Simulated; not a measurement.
Isolated molecules relaxed with PBE0-D4/def2-TZVP; ΔE leaves out vibrations. CCSD(T)/CBS is the MP2 limit (def2-TZVPP, def2-QZVPP) plus CCSD(T) − MP2 in def2-TZVPP, frozen cores. This one scheme is used for every species. DFT in def2-TZVPP. HSE06 is defined as in plane-wave codes. Elements past krypton have def2 core potentials. For In outer-core shells are correlated without core-valence functions, which leaves a few kJ/mol of doubt a bond. One conformer a species, not always the lowest.

Reaction (formal exchange of groups at a B–N bond): `C=CB(C)N` + `[InH3]` → `C=C[B](C)[InH2]` + NH₃

`C=CB(C)N`:

```xyz
13

C    -1.260   -0.790   -1.439
C    -0.243   -1.063   -0.623
B     0.398   -0.025    0.353
C    -0.109    1.465    0.451
N     1.460   -0.457    1.156
H    -1.690   -1.529   -2.109
H    -1.710    0.199   -1.469
H     0.153   -2.080   -0.652
H     0.435    2.059    1.190
H    -1.171    1.502    0.714
H    -0.017    1.974   -0.514
H     1.933    0.141    1.811
H     1.821   -1.395    1.131
```

`[InH3]`:

```xyz
4

In    0.000    0.000    0.000
H    -0.852    1.064    1.056
H    -0.409   -1.674   -0.051
H     1.261    0.610   -1.005
```

`C=C[B](C)[InH2]`:

```xyz
13

C    -0.988    0.048   -1.961
C    -0.681    0.773   -0.880
B     0.104    0.222    0.335
C     0.022    0.973    1.705
In    1.311   -1.687    0.138
H    -1.603    0.430   -2.771
H    -0.651   -0.981   -2.069
H    -1.073    1.792   -0.845
H     0.893    0.867    2.354
H    -0.231    2.035    1.612
H    -0.813    0.504    2.250
H     0.672   -3.304    0.211
H     3.038   -1.673   -0.080
```

NH₃:

Cartesian coordinates in Å:
```
N -0.086 0.238 0.124
H -0.754 -0.093 -0.562
H 0.796 0.363 -0.357
H 0.045 -0.508 0.795
```

CCSD(T)/CBS gives +135.0 kJ/mol.

Q: Another level gave +141.6 kJ/mol. Which?
A. CAM-B3LYP/def2-TZVPP
B. HSE06-D4/def2-TZVPP
C. revPBE/def2-TZVPP
D. r2SCAN/def2-TZVPP

A: B. HSE06-D4 141.6, CAM-B3LYP 157.4, r2SCAN 145.8, revPBE 134.4 kJ/mol.

Largest T1 diagnostic among the species: 0.014.

Leaving LDA and LC-ωPBE aside and taking each functional with its dispersion term where it has one, the values, not all of them listed here, spread over 17.7 kJ/mol, from PBE-D4 to CAM-B3LYP-D4. LDA lies +14.0 kJ/mol from PBE without D4. From BLYP to BHLYP (50 % exact exchange), in def2-TZVPP and without D4, ΔE moves by +11.6 kJ/mol. At CCSD(T), def2-SVP lies +29.6 kJ/mol from the extrapolated value and def2-TZVPP +4.9 kJ/mol.

CCSD(T)/CBS has its own doubt, a few kJ/mol and more with outer-core shells, so smaller differences from it don't rank the levels.

Wall-clock times of runs on species here (4 to 13 atoms): PBE0-D4/def2-TZVPP single point (4 runs), 0.46 to 2.7 s each on 2 to 4 threads; LC-wPBE/def2-TZVPP single point (3 runs), 0.75 to 2.5 s each on 2 to 4 threads; B3LYP-D4/def2-TZVPP single point (4 runs), 0.83 to 4.5 s each on 2 to 4 threads; PBE0-D4/def2-TZVP relaxation (4 runs), 2.4 to 50 s each on 2 to 4 threads; CCSD(T)/def2-QZVPP single point (2 runs), 10 to 33 s each on 2 threads; PBE0-D4/def2-TZVP vibrational analysis (4 runs), 7.5 s to 2.8 min each on 2 to 4 threads. They ran on various AMD EPYC and Arm Neoverse processors (where recorded). Some hosts were shared, so the times are rough. The program was a development build.
